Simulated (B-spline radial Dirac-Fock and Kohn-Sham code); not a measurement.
# Hs⁷⁺: M4-N67N67 lines in intermediate coupling

System: hassium as Hs⁷⁺, [Rn] 5f14 6d1 (predicted ground configuration).

Input of the calculation (task.json; shells as n, l, electrons):

```json
{"items": [{
  "Z": 108,
  "q": 7,
  "cfg": [[1, 0, 2], [2, 0, 2], [2, 1, 6], [3, 0, 2], [3, 1, 6], [3, 2, 10], [4, 0, 2], [4, 1, 6], [4, 2, 10], [4, 3, 14], [5, 0, 2], [5, 1, 6], [5, 2, 10], [5, 3, 14], [6, 0, 2], [6, 1, 6], [6, 2, 1]],
  "A": 269,
  "rrms": 5.9666,
  "do": ["binding", "quiet", "double"]
}]}
```

Run with: `python xray_run.py task.json out`

The computed values come from a radial finite-basis atomic code: Dirac-Fock (average of configuration) total-energy differences with a finite nucleus, the Breit interaction including its frequency dependence, and self-energy and vacuum-polarisation corrections. The two-hole levels come from diagonalising the Coulomb interaction among the jj configurations; intensities are independent-particle Coulomb rates. Kinetic energies are from the vacuum level. Correlation energy is missing from these numbers. Open outer shells are spectators and are not coupled to the holes.

```
kinetic energy (eV)  J  leading jj holes (weight)  leading LS term (weight)
             4054.3  0                N6N6 (0.98)                ¹S0 (0.58)
             4069.7  2                N6N6 (0.98)                ¹D2 (0.44)
             4076.0  4                N6N6 (1.00)                ³H4 (0.70)
             4091.9  1                N6N7 (1.00)                ³P1 (1.00)
             4094.2  6                N6N7 (0.99)                ¹I6 (0.93)
             4096.1  2                N6N7 (0.97)                ³P2 (0.57)
             4102.7  3                N6N7 (1.00)                ³F3 (1.00)
             4103.1  4                N6N7 (1.00)                ¹G4 (0.38)
             4105.6  5                N6N7 (1.00)                ³H5 (1.00)
             4111.9  0                N7N7 (0.98)                ³P0 (0.58)
             4123.8  2                N7N7 (0.99)                ¹D2 (0.53)
             4131.1  4                N7N7 (1.00)                ³F4 (0.60)
             4132.8  6                N7N7 (0.99)                ³H6 (0.93)
```

The intensity is shared as follows: 4094.2 eV 50.8 %, 4076.0 eV 20.6 %, 4105.6 eV 11.1 %, 4103.1 eV 7.4 %, 4069.7 eV 4.6 %, 4102.7 eV 2.6 %, 4054.3 eV 0.8 %, 4096.1 eV 0.8 %, 4091.9 eV 0.5 %, 4123.8 eV 0.4 %, 4131.1 eV 0.2 %, 4132.8 eV 0.1 %, 4111.9 eV 0.0 %.

The strongest line, by its leading LS label ¹I6, lies at 4094.2 eV. The mean weight of the leading component is 0.99 in jj and 0.71 in LS coupling, so jj labels describe these levels better.

Run: 70 s of CPU time on 1 thread of AMD EPYC 7R43 64-Core Processor (shared host), peak memory 0.64 GiB.
